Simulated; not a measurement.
C$_{5}$H$_{8}$O$_{2}$ (`COC(=O)C1CC1`), 15 atoms. Charge 0, multiplicity 1. All runs use 2 threads of an AMD EPYC 7R13 on a shared host and a share of an NVIDIA H100 80 GB. Correlated methods freeze the cores. Open-shell runs search over several starts.

(1) Give the basis size and wall time and peak host memory of each of these runs. UKS PBE-D4/def2-TZVPP energy of the cation; RHF-CCSD(T)/def2-SVP energy; UKS ωB97X-V/def2-TZVPP energy of the cation; RKS SPW92 (LDA)/def2-TZVPP energy; RKS PBE0-D4/def2-TZVP frequencies; RKS PBE0-D4/def2-QZVPP energy; RKS PBE0-D4/def2-TZVP relaxation (7 steps); UHF-CCSD(T)/def2-TZVPP energy of the cation; RHF-CCSD(T)/def2-TZVPP energy; RKS CAM-B3LYP-D4/def2-TZVPP energy; UKS B2PLYP (frozen core)/def2-TZVPP energy of the cation; UKS r2SCAN-D4/def2-TZVPP energy of the cation. (Estimate.)

## Answers

(1) The calculation gave: Other jobs shared the machine, so times are rough.

```tsv
level	job	functions	wall time	peak host memory (GiB)
RHF-CCSD(T)/def2-SVP	energy	138	1.7 s	0.81
RKS CAM-B3LYP-D4/def2-TZVPP	energy	329	2.5 s	0.89
RKS PBE0-D4/def2-QZVPP	energy	639	2.9 s	1.2
RKS SPW92 (LDA)/def2-TZVPP	energy	329	3.8 s	0.87
UKS PBE-D4/def2-TZVPP	energy of the cation	329	5.5 s	0.96
UKS r2SCAN-D4/def2-TZVPP	energy of the cation	329	7.5 s	1
UKS ωB97X-V/def2-TZVPP	energy of the cation	329	8 s	1.1
RHF-CCSD(T)/def2-TZVPP	energy	329	9.5 s	0.88
UKS B2PLYP (frozen core)/def2-TZVPP	energy of the cation	329	10 s	1.6
RKS PBE0-D4/def2-TZVP	relaxation (7 steps)	265	26 s	0.93
UHF-CCSD(T)/def2-TZVPP	energy of the cation	329	64 s	1.5
RKS PBE0-D4/def2-TZVP	frequencies	265	4.7 min	0.94
```
